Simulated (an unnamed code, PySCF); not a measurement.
Energy difference 2 R1 → P1, each structure at its B3LYP-D3(BJ)/def2-SVP stationary point, reached from a drawn start (curvature not checked).
R1, Br3Ga (SMILES [Br][Ga]([Br])[Br]) (charge 0, multiplicity 1):
```xyz
4

Ga     0.0000     0.0000    -0.0001
Br     2.2823    -0.0097    -0.0091
Br    -1.1328     1.9813    -0.0017
Br    -1.1495    -1.9717     0.0109
```
P1: Br6Ga2 (SMILES [Br][Ga-]1([Br])[Br+][Ga-]([Br])([Br])[Br+]1), charge 0, multiplicity 1.

P less R. No zero-point or thermal terms; no spin–orbit coupling.

Cores are frozen in the correlated methods. In cc and def2 sets filled d and f shells under p-block atoms count as core. CBS(a, b) extrapolates the correlation energy as X⁻³ and adds the Hartree–Fock energy of set b.

The values were computed with the unnamed code with Gaussian orbitals; PySCF for the D3/D4 terms. All values are computed, each at the level named.

The comparison value is -94.5 kJ/mol (MP2/CBS(cc-pVTZ, cc-pVQZ) + ΔCCSD(T)/cc-pVTZ). It is a level with limits of its own, not the exact answer.

Task: Order these levels by how close they come to the comparison value for the reaction energy, closest first: PBE/def2-TZVPP, PBE0/def2-TZVPP, PBE-D3(BJ)/def2-TZVPP, B3LYP/def2-TZVPP, B3LYP-D4/def2-TZVPP. Give each level's value less the comparison value.

Result: B3LYP-D4/def2-TZVPP (0.2 kJ/mol), PBE-D3(BJ)/def2-TZVPP (1.8 kJ/mol), PBE0/def2-TZVPP (17.5 kJ/mol), PBE/def2-TZVPP (23.1 kJ/mol), B3LYP/def2-TZVPP (45.2 kJ/mol)
